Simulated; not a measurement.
The thorium ion Th3+, configuration [Rn] 5f1. All-electron calculation, Dirac Kohn-Sham, PBE, spin-unpolarised, spherical densities, finite nucleus; open shells fill j = l - 1/2 first; Fermi nuclear charge, rms radius 5.7848 fm. Program: a radial shooting solver on a logarithmic mesh with Libxc functionals.

Unscreened Slater integrals over Kohn-Sham orbitals (hartree). Large and small components are both included. Empty in this configuration: 5f7/2.

integral           value
F0(5f5/2,5f5/2)  0.58177
F2(5f5/2,5f5/2)  0.28485
F4(5f5/2,5f5/2)  0.18339
F0(5f5/2,6p3/2)  0.50478
F2(5f5/2,6p3/2)  0.23726
G2(5f5/2,6p3/2)  0.17550
G4(5f5/2,6p3/2)  0.12696
F0(5f5/2,6p1/2)  0.54309
G2(5f5/2,6p1/2)  0.21426
F0(5f5/2,6s1/2)  0.57766
G3(5f5/2,6s1/2)  0.19968
F0(5f5/2,5f7/2)  0.57504
F2(5f5/2,5f7/2)  0.28133
F4(5f5/2,5f7/2)  0.18103
G2(5f5/2,5f7/2)  0.28110
G4(5f5/2,5f7/2)  0.18091
G6(5f5/2,5f7/2)  0.13174
F0(6p3/2,6p3/2)  0.46554
F2(6p3/2,6p3/2)  0.25610
F0(6p3/2,6p1/2)  0.49027
G2(6p3/2,6p1/2)  0.25667
F0(6p3/2,6s1/2)  0.51065
G1(6p3/2,6s1/2)  0.30719
F0(6p3/2,5f7/2)  0.50086
F2(6p3/2,5f7/2)  0.23770
G2(6p3/2,5f7/2)  0.17911
G4(6p3/2,5f7/2)  0.12906
F0(6p1/2,6p1/2)  0.52160
F0(6p1/2,6s1/2)  0.54812
G1(6p1/2,6s1/2)  0.37636
F0(6p1/2,5f7/2)  0.53812
G4(6p1/2,5f7/2)  0.15334
F0(6s1/2,6s1/2)  0.58065
F0(6s1/2,5f7/2)  0.57162
G3(6s1/2,5f7/2)  0.19984
F0(5f7/2,5f7/2)  0.56854
F2(5f7/2,5f7/2)  0.27809
F4(5f7/2,5f7/2)  0.17889
F6(5f7/2,5f7/2)  0.13024

Run time: the run behind this took 0.17 s (wall time) on one thread (processor not recorded).
